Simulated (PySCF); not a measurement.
**NMR parameters of W(NCH)(CO)5**

W(NCH)(CO)5, C6HNO5W, point group C4v.

Geometry:
| atom | x (Å) | y (Å) | z (Å) |
| --- | --- | --- | --- |
| W1 | 0.002 | -0.001 | -0.313 |
| N2 | -0.001 | -0.009 | 1.849 |
| C3 | -0.009 | -0.014 | 3.004 |
| H4 | -0.019 | -0.018 | 4.083 |
| C5 | 0.000 | 0.006 | -2.327 |
| O6 | -0.001 | 0.009 | -3.477 |
| C7 | 2.068 | -0.018 | -0.333 |
| O8 | 3.211 | -0.029 | -0.373 |
| C9 | -2.064 | 0.014 | -0.332 |
| O10 | -3.208 | 0.024 | -0.371 |
| C11 | 0.015 | 2.064 | -0.318 |
| O12 | 0.022 | 3.209 | -0.344 |
| C13 | -0.013 | -2.068 | -0.334 |
| O14 | -0.022 | -3.212 | -0.371 |

GIAO calculations in PySCF 2.14.0 with density-fitted response routines on the PBE0-D3(BJ)/def2-SVP structure: isolated species, scalar relativity only through the core potential, equivalent atoms averaged; basis pcSseg-1 (def2-TZVP on W).

**Question.** Give the isotropic shieldings (ppm) with KT2, PBE0.

**Answer.** 
| atoms | environment | KT2 | PBE0 |
| --- | --- | --- | --- |
| O6 | oxygen bonded to C | -61.1 | -76.1 |
| O8/O10/O12/O14 | oxygen bonded to C | -57.0 | -75.1 |
| N2 | nitrogen bonded to C, W | 24.3 | 2.3 |
| C5 | carbon bonded to O, W | -10.2 | -31.9 |
| C7/C9/C11/C13 | carbon bonded to O, W | -5.8 | -27.4 |
| C3 | carbon bonded to N, H | 76.6 | 65.2 |
| H4 | hydrogen on a carbon bonded to N | 27.24 | 27.69 |
| HOMO–LUMO gap (eV) | – | 3.02 | 4.56 |

**Question.** And the chemical shifts, against references computed in the same way?

**Answer.** 
| atoms | nucleus, reference | KT2 | PBE0 |
| --- | --- | --- | --- |
| O6 | 17O, H2O | 391.7 | 410.7 |
| O8/O10/O12/O14 | 17O, H2O | 387.7 | 409.7 |
| N2 | 15N, NH3 | 240.0 | 263.4 |
| C5 | 13C, TMS | 193.4 | 216.3 |
| C7/C9/C11/C13 | 13C, TMS | 189.0 | 211.8 |
| C3 | 13C, TMS | 106.7 | 119.2 |
| H4 | 1H, TMS | 3.94 | 3.58 |

**Question.** Which part of the shielding of O6 depends on the functional?

**Answer.** Diamagnetic: KT2 402, PBE0 400 ppm; paramagnetic: KT2 -463, PBE0 -476 ppm. The diamagnetic part, set mainly by inner electrons, hardly moves; the paramagnetic part goes with low-lying magnetically allowed excitations and carries the spread.

W is described by an effective core potential, so it has no shielding of its own here; spin–orbit effects on the atoms bonded to it, which can be large, are absent, and the values of these neighbours are rough. Unscaled 17O shifts of doubly bonded oxygen tend to come out too high, by tens of ppm or more. Experimental scales use liquid or dissolved standards, which lie at an offset from isolated NH3 (liquid NH3: subtract about 20 ppm) and H2O (liquid H2O: subtract about 36 ppm). Unscaled 15N shifts of sp2 nitrogen come out 20 to 40 ppm too high even then.

Wall time of the runs with 14 atoms in the input: KT2/pcSseg-1 W:def2-TZVP NMR shielding, 48 s; PBE0/pcSseg-1 W:def2-TZVP NMR shielding, 50 s. They ran on one thread of AMD EPYC 9R45. This isn't a like-for-like benchmark. The hosts were shared with other jobs, which can slow a run.
